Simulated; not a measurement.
The numbers below are computed, except where a source is named.
Question: Level of theory: scalar-relativistic Kohn-Sham, LDA (Slater exchange, VWN5 correlation), spin-unpolarised, spherical densities, finite nucleus; Fermi nuclear charge, rms radius of each element as measured or else 0.836 A^(1/3) + 0.57 fm (a radial shooting solver on a logarithmic mesh with Libxc functionals). Response by self-consistent Sternheimer equations with the Hartree and adiabatic LDA kernel, the relativistic mass of each level held fixed and spin-orbit coupling left out. For heavy and open-shell atoms this level of theory can miss by tens of per cent. Estimate the static dipole polarisabilities of Rf+ ([Rn] 5f14 6d1 7s2) and Zn3+ ([Ar] 3d9) and the C6 coefficients of the three pairs.

Answer: alpha = 44.11 and 1.588 bohr^3; C6 = 460.2 (Rf+-Rf+), 32.10 (Rf+-Zn3+), 3.641 (Zn3+-Zn3+) hartree bohr^6.

Of two timed runs behind this, the shorter took 0.26 s of wall time and the longer 1.7 s, on one thread (processor not recorded).
